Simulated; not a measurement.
Values are calculated unless marked as measured or tabulated.
The nickel ion Ni3+, 25 electrons, occupied as [Ne] 3s2 3p5.75 3d7 4p0.25 (fractional occupations, a model configuration). Code: a radial shooting solver on a logarithmic mesh with Libxc functionals. Model: non-relativistic Kohn-Sham, exchange-only PBE, spin-polarised, spherical densities, point nucleus; open shells are filled with parallel spins first.

X-ray form factor f0, the Fourier transform of the density (f0(0) = 25):

sin(theta)/lambda (1/angstrom)  f0 (electrons)
0.05                                    24.739
0.1                                     24.001
0.15                                    22.890
0.2                                     21.532
0.25                                    20.036
0.3                                     18.491
0.4                                     15.515
0.5                                     12.949
0.6                                     10.919
0.8                                      8.302
1                                        6.922
1.25                                     5.897
1.5                                      5.072
2                                        3.583

Timing: the calculation behind this needed 0.18 s (wall time) on one thread (processor not recorded).
